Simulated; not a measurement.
Species: neutral dubnium. Configuration: [Rn] 5f14 6d4.25 7s0.75 (fractional occupations, a model configuration).

Calculated with a radial shooting solver on a logarithmic mesh with Libxc functionals: scalar-relativistic Kohn-Sham, r2SCAN, spin-unpolarised, spherical densities, finite nucleus; meta-GGA in the generalised Kohn-Sham scheme; Fermi nuclear charge, rms radius 5.96 fm (estimated from 0.836 A^(1/3) + 0.57 fm).

Energy parts (Ry):
| part | energy |
|---|---|
| total | -78905.8751 |
| kinetic | 99322.6265 |
| electron-nucleus | -205735.8092 |
| Hartree | 28713.8216 |
| exchange-correlation | -1206.5140 |

Orbitals (lengths in bohr, moments of r in powers of bohr; <r^-3> diverges for s and p1/2; r(max) is where P^2 peaks):
orbital	occ.	eigenvalue (Ry)	r(max)	<r^-3>	<r^2>
1s	2	-11891.65	0.006211	-	0.0001756
2s	2	-2349.938	0.03878	-	0.002574
2p	6	-1841.484	0.03475	85420	0.002515
3s	2	-618.9365	0.1111	-	0.01659
3p	6	-481.4478	0.1175	21900	0.01900
3d	10	-385.8863	0.09694	2101	0.01608
4s	2	-170.3529	0.2463	-	0.07460
4p	6	-125.6212	0.2700	6172	0.09102
4d	10	-89.02427	0.2725	553.7	0.09830
4f	14	-53.29454	0.2319	128.7	0.09110
5s	2	-40.84228	0.4975	-	0.2990
5p	6	-26.37960	0.5610	1638	0.3910
5d	10	-13.49753	0.6208	126.6	0.5168
6s	2	-6.19093	1.025	-	1.390
6p	6	-2.71526	1.251	262.4	2.269
5f	14	-1.68072	0.7202	18.06	0.9679
7s	0.75	-0.43910	2.687	-	11.69
6d	4.25	-0.17048	1.841	6.882	8.797

The highest occupied level is 6d at -2.319 eV. The density falls to 0.001 e/bohr^3 at r = 4.90 bohr. Summed over all electrons, <r^2> = 87.49 bohr^2, which gives a Langevin (diamagnetic) susceptibility term of -69.3 x 10^-6 cm^3/mol. The electron density at the nucleus is 2.136e+07 e/bohr^3 (large components only).

Run time: the run behind this took 0.15 s of wall time on one thread (processor not recorded).
